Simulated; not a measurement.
All-electron atom: Dy IV in [Xe] 4f9. All-electron calculation, Dirac Kohn-Sham, LDA (Slater exchange, Perdew-Wang correlation), spin-unpolarised, spherical densities, point nucleus; open shells are shared between the two j in proportion to 2j + 1. Program: a radial shooting solver on a logarithmic mesh with Libxc functionals.

X-ray form factor f0, the Fourier transform of the density (f0(0) = 63):

| sin(theta)/lambda (1/angstrom) | f0 (electrons) |
|---|---|
| 0.05 | 62.378 |
| 0.1 | 60.613 |
| 0.15 | 57.968 |
| 0.2 | 54.786 |
| 0.25 | 51.395 |
| 0.3 | 48.047 |
| 0.4 | 42.007 |
| 0.5 | 37.022 |
| 0.6 | 32.896 |
| 0.8 | 26.417 |
| 1 | 21.794 |
| 1.25 | 18.061 |
| 1.5 | 15.679 |
| 2 | 12.133 |

The run behind this needed 0.18 s of wall time on one thread (processor not recorded).
